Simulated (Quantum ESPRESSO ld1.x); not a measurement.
Q: The mean radii <r> (bohr) of the occupied orbitals of an atom or ion are listed with their occupations. All-electron calculation, scalar-relativistic Kohn-Sham, PW91, spin-unpolarised, spherical densities, point nucleus. Program: ld1.x of Quantum ESPRESSO 7.5.

| orbital | occ. | <r> |
|---|---|---|
| 1s | 2 | 0.01503 |
| 2s | 2 | 0.06321 |
| 2p | 6 | 0.05800 |
| 3s | 2 | 0.1631 |
| 3p | 6 | 0.1660 |
| 3d | 10 | 0.1506 |
| 4s | 2 | 0.3565 |
| 4p | 6 | 0.3817 |
| 4d | 10 | 0.3987 |
| 4f | 14 | 0.4071 |
| 5s | 2 | 0.7684 |
| 5p | 6 | 0.8702 |
| 5d | 10 | 1.073 |
| 6s | 2 | 1.805 |
| 6p | 4 | 2.245 |

Name the element and its charge.

A: Z = 86, radon, charge +2: Rn2+ in [Hg] 6p4. The 1s radius gives Z: for a bare nucleus <r> = (2 gamma + 1)/(2Z) with gamma = sqrt(1 - (Z/c)^2), 0.01487 bohr for Z = 86, and screening makes it slightly larger (0.01503 here). The occupations add up to 84, and the charge is Z minus that.

The calculation behind this took 0.77 s of wall time on one thread (processor not recorded).
